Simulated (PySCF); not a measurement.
# AtF, CCSD(T): how much the basis matters

PySCF, RHF reference; singlet, unpaired electrons none; De to At + F without counterpoise correction. Frozen cores follow the default of each basis and core potential.

| basis | relativity | functions | Re (Å) | ωe (cm⁻¹) | De (eV) | frozen orbitals |
| --- | --- | --- | --- | --- | --- | --- |
| cc-pVDZ-PP/cc-pVDZ | scalar-relativistic core potentials | 37 | 2.066 | 548 | 2.05 | 5 |
| def2-SVP | scalar-relativistic core potentials | 40 | 2.058 | 557 | 2.18 | 5 |
| aug-cc-pVDZ-PP/aug-cc-pVDZ | scalar-relativistic core potentials | 55 | 2.039 | 574 | 2.70 | 5 |
| def2-SVPD | scalar-relativistic core potentials | 58 | 2.060 | 563 | 2.67 | 5 |
| def2-TZVPP | scalar-relativistic core potentials | 81 | 2.008 | 577 | 2.68 | 5 |

(1) How does each smaller set differ from the one with most functions, def2-TZVPP?

Correlated steps freeze 5 core orbitals. Correlated levels converge slowly with the basis: in double zeta they bind strong bonds too weakly, by up to about 1 eV, and carry superposition errors of some tenths. Spin–orbit coupling is left out, which matters for elements this heavy, above all for dissociation energies. Where the molecule has an RHF reference, its open-shell atoms are computed with UHF.

## Answers

(1) cc-pVDZ-PP/cc-pVDZ: +5.8 pm, -5.0 % in ωe, -0.63 eV in De; def2-SVP: +5.0 pm, -3.5 % in ωe, -0.50 eV in De; aug-cc-pVDZ-PP/aug-cc-pVDZ: +3.1 pm, -0.5 % in ωe, +0.02 eV in De; def2-SVPD: +5.2 pm, -2.4 % in ωe, -0.01 eV in De. All at CCSD(T); the set with most functions is neither the basis-set limit nor always the best.
